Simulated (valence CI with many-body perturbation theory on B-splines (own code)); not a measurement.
## Level structure of Mc⁴³⁺

Calculated by relativistic CI+MBPT: four valence electrons over a frozen Dirac-Fock core [Xe] 4f14, a basis of 7 s, 7 p, 8 d, 6 f, 4 g, 1 h functions for each j, with the one-electron correlation potential Σ1 (screened to all orders), the two-electron term Σ2, the three-electron term Σ3, Breit, model QED; selected single and double excitations, second order for the rest, scaled by the run's own slope (own B-spline code, finite nucleus).

The last digits are not significant, and no measured levels were compared; by estimate large intervals hold to a few tenths of a per cent, small ones and those within an open d or f shell to about a per cent. The list stops below the first excitations out of the core. Only levels of the ground parity were solved; by the run's estimate the other parity begins above the list, which can be wrong where configurations are misplaced. The start configuration was taken from a lighter ion of the sequence.

Levels 1 to 21 of 21, with energies above the lowest level, (5d3/2^4) J=0. "Leading %" is the weight of the configuration and term that name the level; weights of strongly mixed levels are sums over their largest components and can fall short, so below about 35 % the name and the second component can differ from the true leading terms, or belong to a minority configuration. In the jj column 3d3/2^4 stands for four electrons in 3d with j = 3/2. Lifetimes count E1, E2, E3, M1 and M2 decay at the calculated energies, and are blank where another channel may lead or the interval is too uncertain; long ones can be off by a factor of two.

```csv
No.,Configuration,Term,J,E (cm⁻¹),Leading %,g,Lifetime,Leading jj
1,5d⁴,³P,0,0,61,,,5d3/2^4 (99 %)
2,5d⁴,⁵D,1,355390,53,1.497,967 ns,5d3/2^3 5d5/2 (100 %)
3,5d⁴,³F,4,391540,27,1.054,,5d3/2^3 5d5/2 (100 %)
4,5d⁴,⁵D,2,399880,23,1.174,171 μs,5d3/2^3 5d5/2 (99 %)
5,5d⁴,³F,3,407770,32,1.094,,5d3/2^3 5d5/2 (99 %)
6,5d⁴,⁵D,2,733750,61,1.351,591 ns,5d3/2^2 5d5/2^2 (99 %)
7,5d⁴,⁵D,0,735840,68,,454 ns,5d3/2^2 5d5/2^2 (99 %)
8,5d⁴,³H,4,746580,41,1.136,964 ns,5d3/2^2 5d5/2^2 (99 %)
9,5d⁴,⁵D,3,749540,47,1.200,965 ns,5d3/2^2 5d5/2^2 (99 %)
10,5d⁴,³H,5,762100,65,1.086,2.01 μs,5d3/2^2 5d5/2^2 (100 %)
11,5d⁴,¹I,6,773040,57,1.067,,5d3/2^2 5d5/2^2 (100 %)
12,5d⁴,³D,1,774260,47,1.028,1.09 μs,5d3/2^2 5d5/2^2 (99 %)
13,5d⁴,³F,3,781180,45,1.043,1.58 μs,5d3/2^2 5d5/2^2 (99 %)
14,5d⁴,³G,4,786930,50,1.036,4.86 μs,5d3/2^2 5d5/2^2 (99 %)
15,5d⁴,³F,2,789440,35,1.067,3.16 μs,5d3/2^2 5d5/2^2 (99 %)
16,5d⁴,³F,2,823420,55,0.961,990 ns,5d3/2^2 5d5/2^2 (99 %)
17,5d⁴,³F,4,836660,64,1.172,3.60 μs,5d3/2^2 5d5/2^2 (99 %)
18,5d⁴,¹D,2,872110,54,1.079,17.2 μs,5d3/2^2 5d5/2^2 (98 %)
19,5d⁴,¹S,0,919380,59,,4.38 μs,5d3/2^2 5d5/2^2 (97 %)
20,5d⁴,⁵D,4,1127000,44,1.187,500 ns,5d3/2 5d5/2^3 (99 %)
21,5d⁴,⁵D,3,1128700,38,1.242,451 ns,5d3/2 5d5/2^3 (99 %)
```

The ionisation energy to 5d³ ²D3/2 of the next ion comes out as 1683 eV. All 21 levels together are meant to be complete up to 1131100 cm⁻¹.

The calculation behind this took 1.9 min of wall time on one thread of Arm Neoverse N1. The host was shared with other jobs.
